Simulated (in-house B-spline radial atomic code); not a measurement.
The numbers below are computed, except where a source is named.
**Extrapolating the RPA correlation energy in partial waves: Th4+**

All-electron RPA on PBE0 orbitals from an all-electron radial atomic-structure program (B-spline basis), scalar-relativistic (spin-free one-electron X2C), finite nucleus, configuration [Xe] 4f14 5d10 6s2 6p6. Without the two-electron picture change, the correlation of inner shells comes somewhat too large for so heavy an element. Spin-orbit coupling, left out, splits p levels strongly here. With empty states up to angular momentum L the sums are:

| L | E_c(L) (hartree) |
| --- | --- |
| 5 | -6.639276 |
| 6 | -7.077123 |
| 7 | -7.315557 |

For large l each further wave adds A/(l + 1/2)⁴, because the basis must build the cusp where two electrons meet.

Question: Estimate the limit from L = 6 and L = 7.

Answer: Wave 7 adds -0.238434, against a sum of (l + 1/2)⁻⁴ of 3.16049e-04, so A = -754.42. The sum over l > 7 is ζ(4, 8.5) = 6.4602e-04, close to 1/(3 × 8³) = 6.5104e-04. The tail is -0.487373 and the limit -7.80293 hartree.

Question: How good is the estimate?

Answer: A run to L = 11 sums to -7.61474 and extrapolates to -7.72307 hartree, 11.33 millihartree from the run before, so it has not settled and is itself too deep. The estimate differs from that by -79.86 millihartree, while the bare sum at L = 7 misses 407.5 millihartree (5.3 %).

Run times: 7 timed runs behind this took 2.7 to 4.9 s of wall time each (median 3.6 s), on one thread (processor not recorded).
